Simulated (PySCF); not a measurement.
Screening by computed properties: pick the candidate that meets the target.

Species are written as SMILES; each is one conformer at its optimised geometry, gas phase, non-relativistic unless stated; the electronic structure was computed with PySCF and density fitting.

The conformers computed, where there is a choice (atom-mapped SMILES and torsion angles):
- `[CH3:1][CH2:2][C:3]1=[C:4][CH2:5][CH:6]=[CH:7][CH2:8]1`: C1–C2–C3–C4 -3°
- `[NH2:1][CH:2]=[Se:3]`: H–N1–C2–Se3 180°, H–N1–C2–Se3 0°
- `[NH2:1][SiH:2]([NH2:3])[OH:4]`: H–N1–Si2–N3 156°, H–N1–Si2–N3 -52°, H–N3–Si2–N1 161°, H–N3–Si2–N1 -46°, H–O4–Si2–N1 87°

Problem. Wanted: dipole moment between 3 D and 3.5 D (PBE0-D3(BJ)/def2-SVP) and smallest rotational constant below 3.7 GHz (PBE0-D3(BJ)/def2-SVP), at PBE0-D3(BJ)/def2-SVP geometries. Which candidate meets both?
A. `[H]/N=C\C#CC#C`
B. `NC=[Se]`
C. `C#CC(=C)C#N`
D. `CCC1=[C]CC=CC1` [radical]
E. `C=C1C=C1C#N`
F. `[SiH](N)(N)O`

Solution. E. Computed values:
| species | dipole moment | smallest rotational constant |
| --- | --- | --- |
| CCC1=[C]CC=CC1 [radical] | 0.74 D | 1.102 GHz |
| [SiH](N)(N)O | 0.98 D | 3.660 GHz |
| [H]/N=C\C#CC#C | 2.37 D | 1.316 GHz |
| C=C1C=C1C#N | 3.30 D | 1.884 GHz |
| C#CC(=C)C#N | 3.79 D | 1.979 GHz |
| NC=[Se] | 4.60 D | 3.789 GHz |

Timing: 6 timed runs behind this (PBE0-D3(BJ)/def2-SVP geometry optimisation; inputs of 6 to 19 atoms) needed 9.2 s to 3.3 min of wall time each (median 26 s), on one thread of various Arm Neoverse and Intel Xeon processors (where recorded). Some hosts were shared, so the times are rough.
